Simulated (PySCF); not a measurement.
A geometry optimisation on `O=CC(F)(F)CCl`.

Method: B3LYP/6-31G* geometry optimisation, gas phase (PySCF 2.14.0). Start geometry: GFN2-xTB. The input is one job of a driver script: a line of settings, then coordinates in Å.

Input:
```
{"job": {"xc": "B3LYP", "basis": "6-31G*", "grid": 1, "kind": "geom"}, "charge": 0, "multiplicity": 1}
O      1.272766     1.586801    -0.672099
C      1.246832     0.667880     0.082354
C      0.296134    -0.536221    -0.089779
F      0.599468    -1.194406    -1.244521
F      0.516779    -1.433176     0.902580
C     -1.165243    -0.102920    -0.127392
Cl    -1.490691     0.948373     1.271295
H      1.894781     0.573558     0.969770
H     -1.821207    -0.972199    -0.074628
H     -1.340736     0.466965    -1.040108
```

Output:
```
step   0  E = -851.18796699  max force = 0.021758
step   1  E = -851.19032124  max force = 0.003321
step   2  E = -851.19057869  max force = 0.001180
step   3  E = -851.19065803  max force = 0.003083
step   4  E = -851.19079778  max force = 0.003598
step   5  E = -851.19092421  max force = 0.001974
step   6  E = -851.19099954  max force = 0.001160
step   7  E = -851.19104156  max force = 0.000849
step   8  E = -851.19115129  max force = 0.001220
step   9  E = -851.19134352  max force = 0.001951
step  10  E = -851.19135950  max force = 0.003546
step  11  E = -851.19145154  max force = 0.001316
step  12  E = -851.19145852  max force = 0.000396
optimisation converged
```

Energies in Eh; «max force» is the largest Cartesian gradient component in Eh/bohr.

Q: How much energy does the optimisation release, in kcal/mol?

A: E(step 0) − E(last step) = 0.003492 Eh, which is 2.2 kcal/mol.

Q: Give the first gradient maximum in eV/Å.

A: With 1 Eh/bohr = 51.422 eV/Å, 1.119 eV/Å.

Main results: final energy -851.19146 Eh after 12 steps; dipole 1.24 D.

Q: Estimate the wall time. Hardware: Intel Xeon at 2.70 GHz, one thread, on a shared host. And the peak memory of the process?

A: About 2.2 min, with 0.51 GiB resident at the peak, the Python interpreter and its libraries included.
Labels such as C1 count atoms from 1, the log's own numbers from 0.
